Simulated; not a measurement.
Relaxation path of SiH2(Me)2 (intended: SMILES C[SiH2]C) (positions of Si1 and C3 exchanged). Method: PBE0-D3(BJ)/def2-TZVP, restricted.

```xyz
11

Si    -1.5121    -0.0993     0.4698
C      1.4669     0.6009    -0.0433
C      0.0520    -0.5815    -0.4936
H      0.4346    -1.9590    -0.1522
H     -0.2157    -0.4998    -1.9371
H      1.2186     1.6306    -0.2860
H      2.3742     0.3480    -0.5839
H      1.6971     0.5617     1.0181
H     -2.3407    -0.7553     0.2205
H     -1.8206     0.9179     0.2448
H     -1.3543    -0.1642     1.5430
```
Charge 0, spin multiplicity 1.

Energy above the end point at the optimiser's evaluations (trial steps that it rejected included):

```
evaluation | kcal/mol
        1 | ############################## 276.74
        2 | ######### 82.70
        3 | ## 14.97
        4 |  1.76
        5 |  3.65
        6 |  0.06
        7 |  0.01
        8 |  0.00
        9 |  0.00
```

Distances along the way (Å):

```json
[
 {"evaluation": "1", "Si1–C2": "3.10", "Si1–H4": "2.76", "Si1–H5": "2.76", "C3–H9": "2.50"},
 {"evaluation": "2", "Si1–C2": "3.00", "Si1–H4": "2.58", "Si1–H5": "2.58", "C3–H9": "2.65"},
 {"evaluation": "4", "Si1–C2": "2.80", "Si1–H4": "2.49", "Si1–H5": "2.49", "C3–H9": "2.79"},
 {"evaluation": "5", "Si1–C2": "2.86", "Si1–H4": "2.42", "Si1–H5": "2.42", "C3–H9": "2.90"},
 {"evaluation": "7", "Si1–C2": "2.84", "Si1–H4": "2.45", "Si1–H5": "2.45", "C3–H9": "2.79"},
 {"evaluation": "9", "Si1–C2": "2.85", "Si1–H4": "2.45", "Si1–H5": "2.45", "C3–H9": "2.78"}
]
```

Outcome: the exchange already gives the start the connectivity of ethylsilane, with wrong bond lengths, and it relaxes to that isomer, SMILES CC[SiH3], with no atom migrating; minimum (Cs). Another start of this set ends 12.5 kcal/mol lower at this level (the intended structure, SMILES C[SiH2]C; C2v).
